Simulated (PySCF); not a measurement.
SMILES CC(C)(C)N=CC=[N], doublet (GFN2-xTB optimised geometry):

```
19

C      1.377    -1.804    -0.002
C     -0.134    -1.554     0.002
C     -0.776    -2.170    -1.248
C     -0.768    -2.164     1.259
N     -0.525    -0.170     0.000
C      0.232     0.822     0.000
C     -0.371     2.186     0.000
N      0.238     3.245     0.001
H      1.567    -2.874    -0.002
H      1.837    -1.375    -0.890
H      1.843    -1.372     0.882
H     -0.619    -3.245    -1.256
H     -0.336    -1.744    -2.147
H     -1.843    -1.966    -1.256
H     -0.322    -1.733     2.153
H     -0.610    -3.239     1.271
H     -1.835    -1.961     1.273
H      1.323     0.822     0.000
H     -1.467     2.134    -0.001
```

Calculation: unrestricted PBE0/def2-SVP in PySCF.

Task: What are the frontier orbital energies (α orbitals alone; a β orbital can be the lowest empty one) and the dipole moment?

Result: HOMO-2 -8.59 eV, HOMO-1 -7.85 eV, HOMO -7.12 eV, LUMO -1.38 eV, LUMO+1 1.58 eV; dipole moment 3.09 D.

On the same geometry unrestricted PBE/def2-SVP (PySCF) gives HOMO-2 -7.35 eV, HOMO-1 -6.12 eV, HOMO -5.53 eV, LUMO -2.38 eV, LUMO+1 0.62 eV; dipole moment 3.16 D.

Meta-Löwdin charges at PBE0/def2-SVP: C1 -0.32, C2 0.16, C3 -0.30, C4 -0.30, N5 -0.23, C6 0.02, C7 0.00, N8 -0.17, H9 0.11, H10 0.10, H11 0.10, H12 0.10, H13 0.10, H14 0.11, H15 0.10, H16 0.10, H17 0.11, H18 0.09, H19 0.13.
